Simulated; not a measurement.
Coupled-cluster diagnostics for In(SeMe2)Cl3 (C₂H₆Cl₃InSe).

Geometry of the singlet (B3LYP-D4/def2-SVP):

```xyz
13

In    0.981    1.520    1.138
Se   -1.202    0.165    0.105
C    -0.609   -1.626    0.648
C    -0.504    0.168   -1.731
H     0.468   -1.715    0.459
H    -1.186   -2.375    0.091
H    -0.814   -1.709    1.724
H     0.547   -0.147   -1.709
H    -1.118   -0.498   -2.349
H    -0.578    1.205   -2.085
Cl    0.617    1.407    3.470
Cl    0.758    3.569   -0.029
Cl    2.640    0.036    0.267
```

In the def2 sets In takes a core potential; there is no spin–orbit coupling. Correlated methods freeze 30 core orbitals; core or outer-core shells of In, Se are correlated, in sets that lack core-valence functions.

(1) Estimate the CCSD(T) correlation energy, the shares of MP2 and (T), T1 and the reference's ⟨S²⟩ for: charge 0, singlet, own geometry in def2-SVP; and the rough time on 2 threads of AMD EPYC 7R13 on a shared host and a share (18 GiB) of an NVIDIA H100 80GB HBM3.

Answers

(1) 
```
                          state     basis  correlation (eV)  MP2 share (%)  (T) share (%)     T1  ⟨S²⟩ (pure)  wall time
charge 0, singlet, own geometry  def2-SVP           -30.199           91.0            2.6  0.009  0.00 (0.00)      7.5 s
```
Customary marks for T1 are 0.02 (closed shells), 0.045 (open shells) and about 0.05 (3d metals). T1 stays under 0.02 throughout.
